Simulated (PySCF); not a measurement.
Species: C₅H₇N₃.
Atom-mapped SMILES: `[CH2:1]=[CH:2][n:3]1[cH:4][n:5][n:6][c:7]1[CH3:8]`

NICS is the negative of the GIAO shielding at a point without a nucleus: at the ring centre (0) and 1 Å above and below it (1); zz is the component along the ring normal. Level: GIAO PBE0/pcSseg-1 (PySCF, non-relativistic, gas phase) on the GFN2-xTB geometry, one conformer.

Ring bond lengths (Å), with Mayer bond orders in brackets: N3–C4 1.372 (1.12), C4–N5 1.293 (1.68), N5–N6 1.348 (1.20), N6–C7 1.298 (1.64), C7–N3 1.381 (1.06).

**Question.** Give the NICS values of each ring in ppm.

**Answer.** 
```tsv
ring	type	NICS(0)	NICS(1), two faces	NICS(1)zz, two faces	rms pucker (Å)	centre to ring atoms, mean (Å)
N3–C4–N5–N6–C7	5-membered ring with 3 N; formal bonds all aromatic	-9.3	-10.2 / -10.2	-25.9 / -25.9	0.00	1.14
```

**Question.** What can be read from them?

**Answer.** 
- N3–C4–N5–N6–C7: mean NICS(1)zz -25.9 ppm, shielded, aromatic by this magnetic criterion (flat ring, no four-coordinate atom).

**Question.** How equal are the bonds by HOMA? HOMA = 1 − mean of α(R − Ropt)² over the ring bonds, with Krygowski's 1993 parameters (CN: Ropt 1.334 Å, α 93.52 Å⁻²; NN: Ropt 1.309 Å, α 130.33 Å⁻²).

**Answer.** 
- N3–C4–N5–N6–C7: HOMA 0.84; the largest term is that of C7–N3, α(R − Ropt)² = 0.20. The geometric and the magnetic index point the same way.

**Question.** What are the shieldings of the ring atoms and their hydrogens in the same run (means over atoms taken as equivalent)?

**Answer.** 
```json
{"atoms": "N3", "environment": "pyrrole-type nitrogen", "σ isotropic (ppm)": "53.2", "principal values of the symmetric part, first atom (ppm)": "-27.0, 33.5, 153.1"}
{"atoms": "C4", "environment": "aromatic CH next to a ring nitrogen", "σ isotropic (ppm)": "45.8", "principal values of the symmetric part, first atom (ppm)": "-49.9, 71.2, 116.0"}
{"atoms": "N5", "environment": "pyridine-type nitrogen", "σ isotropic (ppm)": "-99.7", "principal values of the symmetric part, first atom (ppm)": "-354.1, -131.5, 186.3"}
{"atoms": "N6", "environment": "pyridine-type nitrogen", "σ isotropic (ppm)": "-91.8", "principal values of the symmetric part, first atom (ppm)": "-310.6, -120.7, 155.9"}
{"atoms": "C7", "environment": "substituted aromatic carbon", "σ isotropic (ppm)": "35.0", "principal values of the symmetric part, first atom (ppm)": "-51.5, 53.4, 103.2"}
{"atoms": "H on C4", "environment": "aromatic hydrogen", "σ isotropic (ppm)": "23.42", "principal values of the symmetric part, first atom (ppm)": "20.0, 23.6, 26.7"}
```

Hardware: an Arm Neoverse N1 with one thread, on a shared host. Cost: 49 s wall (with the writing of density and orbital grids), 0.85 GiB resident at most. This is the whole shielding run at PBE0/pcSseg-1, SCF included.

Conformer computed: `[CH2:1]=[CH:2][n:3]1[cH:4][n:5][n:6][c:7]1[CH3:8]`: C1–C2–N3–C4 0°.
